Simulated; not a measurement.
`C#C[Si](C)(C)Cl` → `C#CC` + `C[Si]Cl`  (silylene formation by 1,1-elimination)

Computed with an electronic-structure code on PBE0-D4/def2-TZVP structures; ΔE is electronic, products minus reactants. CCSD(T)/CBS adds triple-zeta CCSD(T) − MP2 to the extrapolated MP2 energy (def2 sets, frozen cores). This one scheme is used for every species. Functionals use def2-TZVPP.

| level | ΔE (eV) |
| --- | --- |
| B2PLYP | 2.59 |
| PBE0 | 2.60 |
| CCSD(T)/def2-TZVPP | 2.69 |
| HF/def2-QZVPP | 2.52 |

(1) What does CCSD(T)/CBS give? (Estimate.)

Largest T1 diagnostic among the species: 0.012.

Answers

(1) The program gave: +2.73 eV. The listed levels differ from it by -0.14, -0.13, -0.04, -0.21 eV.

In def2-TZVPP, CCSD(T) changes the Hartree–Fock value by +0.17 eV (the triples alone add +0.04 eV) and MP2 changes it by +0.39 eV. From PBE to PBE0 (25 % exact exchange), in def2-TZVPP and without D4, ΔE moves by +0.17 eV. The D4 term adds +0.21 eV with B3LYP and +0.12 eV with PBE0; it sums over pairs of atoms, weighted by their polarisabilities, and B3LYP, whose exchange is more repulsive, gets the larger term.

B3LYP here is the variant with VWN-RPA as its local correlation; programs differ in this.

CCSD(T)/CBS has its own doubt, a few kJ/mol and more with outer-core shells, so smaller differences from it don't rank the levels.

Wall-clock times of runs on species here (6 to 13 atoms): PBE0-D4/def2-TZVPP single point (3 runs), 0.75 to 4.4 s each on 2 to 4 threads, plus one NVIDIA H100 GPU for one of the runs; PBE0-D4/def2-TZVP vibrational analysis (2 runs), 21 to 89 s each on 2 to 4 threads. They ran on AMD EPYC 7R13 or Arm Neoverse V1 (where recorded). Some hosts and some GPUs were shared with other jobs. The program was a development build.
